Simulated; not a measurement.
Consider the redistribution: `[CH3][Sn][Br]` + `C[O][Mg][OH]` → `C[O][Sn][CH3]` + `[OH][Mg][Br]`.

Gas-phase electronic energies from the program, PBE0-D4/def2-TZVP geometries. CBS: MP2 limit from def2 TZ/QZ plus the TZ coupled-cluster correction, frozen cores. Functionals use def2-TZVPP. Elements past krypton have def2 core potentials. For Br, Mg, Sn outer-core shells are correlated without core-valence functions, which leaves a few kJ/mol of doubt a bond. Scalar relativity is left out up to krypton. One conformer a species, not always the lowest.

```
             level  ΔE (kJ/mol)  difference from CCSD(T)/CBS
           BLYP-D4         -6.0                         -0.7
        r2SCAN0-D4         -5.9                         -0.6
      CAM-B3LYP-D4         -6.5                         -1.2
           ωB97M-V         -8.2                         -2.9
          PBE-QIDH         -6.5                         -1.2
               PBE         -6.1                         -0.8
           r2SCANh         -7.3                         -2.0
             BHLYP         -1.4                          3.9
       HF/def2-SVP         13.4                         18.7
      MP2/def2-SVP          2.2                          7.5
     HF/def2-TZVPP         -3.5                          1.8
    MP2/def2-TZVPP         -6.8                         -1.5
SCS-MP2/def2-TZVPP         -6.1                         -0.8
     HF/def2-QZVPP         -2.6                          2.7
SCS-MP2/def2-QZVPP         -2.9                          2.4
    CCSD/CBS(def2)         -2.2                          3.1
       CCSD(T)/CBS         -5.3                            0
```

Largest T1 diagnostic among the species: 0.017.

In def2-TZVPP, CCSD(T) changes the Hartree–Fock value by −7.1 kJ/mol (the triples alone add −3.1 kJ/mol) and MP2 changes it by −3.3 kJ/mol. At CCSD(T), def2-SVP lies +6.0 kJ/mol from the extrapolated value and def2-TZVPP −5.3 kJ/mol. Leaving LDA and LC-ωPBE aside and taking each functional with its dispersion term where it has one, the values, not all of them listed here, spread over 10.8 kJ/mol, from B97M-V to BHLYP-D4.

CCSD(T)/CBS has its own doubt, a few kJ/mol and more with outer-core shells, so smaller differences from it don't rank the levels.

Wall-clock times of runs on species here (4 to 10 atoms): BLYP-D4/def2-TZVPP single point (4 runs), 1.2 to 3.6 s each on 2 threads; CAM-B3LYP-D4/def2-TZVPP single point (4 runs), 2.1 to 4.8 s each on 2 threads; B3LYP-D4/def2-TZVPP single point (4 runs), 2.3 to 7 s each on 2 threads; B97M-V/def2-TZVPP single point (4 runs), 4.4 to 13 s each on 2 threads; MP2/def2-QZVPP single point (2 runs), 10 to 11 s each on 2 threads; PBE0-D4/def2-TZVP vibrational analysis (4 runs), 45 to 79 s each on 2 threads, plus one NVIDIA H100 GPU for one of the runs. The processor was AMD EPYC 7R13 (where recorded). Some hosts and some GPUs were shared with other jobs. The program was a development build.
